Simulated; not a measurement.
All-electron atom: Lu2+ in [Xe] 4f14 6s1 (the NIST ground configuration).

All-electron calculation, scalar-relativistic Kohn-Sham, LDA (Slater exchange, Perdew-Wang correlation), spin-polarised, spherical densities, point nucleus; open shells are filled with parallel spins first (spin-orbit coupling, left out, can overturn this in heavy ions). Program: a radial shooting solver on a logarithmic mesh with Libxc functionals.

Energy parts (hartree):
total: -14553.7943
kinetic: 15901.1012
electron-nucleus: -35831.1600
Hartree: 5667.1270
exchange-correlation: -290.8625

Orbitals (lengths in bohr, moments of r in powers of bohr; r(90%) holds 90 % of the orbital's charge):
orbital  occ.  eigenvalue (hartree)  r(90%)   <1/r>
1s up       1             -2322.885  0.0351   82.17
1s down     1             -2322.884  0.0351   82.17
2s up       1             -395.9835   0.127   19.17
2s down     1             -395.9831   0.127   19.17
2p up       3             -348.5663   0.119   17.55
2p down     3             -348.5659   0.119   17.55
3s up       1             -90.20965   0.312   7.085
3s down     1             -90.20944   0.312   7.085
3p up       3             -75.98287   0.318   6.585
3p down     3             -75.98267   0.318   6.585
3d up       5             -58.87551   0.299   6.235
3d down     5             -58.87528   0.299   6.235
4s up       1             -18.44572   0.687   3.002
4s down     1             -18.44538   0.687   3.002
4p up       3             -13.77579   0.740   2.735
4p down     3             -13.77535   0.740   2.735
4d up       5              -7.68513   0.824   2.420
4d down     5              -7.68451   0.824   2.421
4f up       7              -1.00075    1.24   1.831
4f down     7              -0.99920    1.23   1.833
5s up       1              -2.89241    1.69   1.138
5s down     1              -2.88932    1.68   1.139
5p up       3              -1.80452    2.03  0.9454
5p down     3              -1.79863    2.02  0.9485
6s up       1              -0.67264    4.32  0.4182
6s down     0              -0.63666    4.37  0.4182

The highest occupied level is 6s up at -18.304 eV. The density falls to 0.001 e/bohr^3 at r = 4.03 bohr. Summed over all electrons, <r^2> = 42.45 bohr^2, which gives a Langevin (diamagnetic) susceptibility term of -33.6 x 10^-6 cm^3/mol. Spin moment in Bohr magnetons: 1.

Time and hardware: the run behind this took 0.4 s of wall time on one thread (processor not recorded).
